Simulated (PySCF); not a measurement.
Compound: C5H6F3O2 (doublet state).
Structure used (GFN2-xTB), in Å, numbered top down from 1:
```xyz
16
C5H6F3O2 angstrom
C      1.1112    1.4384   -0.0312
C      0.2529    0.2133   -0.3527
C      0.8571   -1.0370    0.2574
O      0.3115   -1.7300    1.0742
O      2.0749   -1.2853   -0.2140
C     -1.1788    0.3899    0.1653
F     -1.7724    1.4362   -0.5584
C     -1.9631   -0.8597    0.0398
F     -1.9641   -1.5188   -1.1218
F     -3.1535   -0.9514    0.6283
H      2.1108    1.3079   -0.4350
H      0.6626    2.3236   -0.4740
H      1.1802    1.5813    1.0449
H      0.2171    0.0763   -1.4389
H      2.4437   -2.0871    0.1913
H     -1.1978    0.7111    1.2135
```

The hyperfine couplings belong to this conformer and change with its torsions.

The species is `C[C@@H](C(=O)O)[C@@H](F)[C](F)F` [radical].

Level of theory: UKS B3LYP, pcH-1 on C F H O, non-relativistic, mean-field spin-orbit, GIAO in PySCF. One conformer (not necessarily the lowest) at the GFN2-xTB geometry, without solvent, vibrations or thermal averaging. Couplings are sensitive to structure, and on GFN2-xTB geometries they can be far from those on DFT ones. Stability of the SCF solution: not tested.

Task: Break the g tensor into its mass correction, gauge correction and orbital-Zeeman/spin–orbit terms.

Result: 
```tsv
Δg (ppm)	1	2	3
relativistic mass correction	-281	-281	-281
gauge correction	21	90	68
orbital Zeeman/spin–orbit	-300	2357	2573
total	-560	2166	2361
```

So g = 2.00176, 2.00448, 2.00468 and g_iso = 2.00364; the tensor is close to axial: the two nearest values differ by 7 % of g3 − g1. Axes: g2 points within 11° of the C8–F10 bond.

Task: How much does each term add to the isotropic shift?

Result: The orbital-Zeeman/spin–orbit term 1543, the mass correction -281 and the gauge correction 59 ppm, for a total of 1322 ppm. The orbital-Zeeman/spin–orbit term is the largest in size. The mass correction is the same along every axis, so the anisotropy comes from the other two: their spans along these axes are 69 (gauge) and 2874 ppm (orbital Zeeman/spin–orbit).

Task: What are the electron Larmor frequencies g μB B/h along the three axes at 3350 mT?

Result: 93.8573, 93.9851, 93.9943 GHz for g1, g2 and g3, a range of 137.0 MHz.

Task: At 33.812 GHz, how far is the centre of the isotropic spectrum from where a free electron (g = 2.002319) resonates?

Result: B = hν/(g μB) with μB/h = 13.99624 MHz/mT gives 1206.50 mT for the free electron and 1205.70 mT at g_iso, 0.80 mT lower.

Task: In a frozen sample, at which fields do the three g values resonate at 9.5, 34, 94 and 263 GHz (hyperfine left aside), and which band first spreads them over more than twice a line width of 1.0 mT?

Result: 
```json
{"band": "X", "GHz": "9.5", "B(g3) mT": "338.58", "B(g2) mT": "338.62", "B(g1) mT": "339.08", "spread mT": "0.49"}
{"band": "Q", "GHz": "34.0", "B(g3) mT": "1211.78", "B(g2) mT": "1211.89", "B(g1) mT": "1213.54", "spread mT": "1.77"}
{"band": "W", "GHz": "94.0", "B(g3) mT": "3350.20", "B(g2) mT": "3350.53", "B(g1) mT": "3355.09", "spread mT": "4.89"}
{"band": "J", "GHz": "263.0", "B(g3) mT": "9373.44", "B(g2) mT": "9374.36", "B(g1) mT": "9387.12", "spread mT": "13.68"}
```

The spread grows in proportion to the frequency. W band is the first where it exceeds 2.0 mT.

The largest Mulliken spin population is on C8 (+0.83). The angles at C8 add up to 349.5°, so it is slightly pyramidal.

The HOMO–LUMO gaps are 5.33 eV among the α and 6.63 eV among the β orbitals.

The PySCF run behind this (16 atoms in its input) took 1.7 min of wall time on one thread of Arm Neoverse V1, with a peak memory of 1.1 GiB. The host was shared, so the time is rough.
